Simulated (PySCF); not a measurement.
Al(F)2(OH)(OH2) (AlF2H3O2), SMILES O.[Al]([F])([OH])[F] (of its parts, which are bonded in the computed structure), neutral, multiplicity 1. Atoms are numbered in the order given.

```xyz
8

Al     0.1641    -0.1102    -0.1848
F      1.1310     1.2544    -0.0237
F      0.4540    -1.3508     0.9056
O     -0.4576    -0.5490    -1.7024
H     -0.3432    -0.0485    -2.5130
O     -1.2651     0.6485     0.9498
H     -1.3437     0.0545     1.7164
H     -0.9293     1.4982     1.2833
```
Charge 0, spin multiplicity 1.

Geometry: B3LYP-D3(BJ)/def2-SVP. Other conformers were not sampled.

The numbers are results of PBE0/def2-TZVP (PySCF), not measurements.

- total energy = -594.32317 hartree
- highest occupied level = -8.84 eV
- lowest empty level = -0.56 eV
- orbital gap = 8.27 eV
- dipole moment = 0.839 e·Å
- quadrupole, principal values (traceless, Buckingham form, about the centre of nuclear charge) = -10.98, -4.59, 15.57 D·Å
- mean static polarisability = 29.5 bohr³ (4.38 Å³)
- polarisability, principal values = 27.6, 29.3, 31.7 bohr³
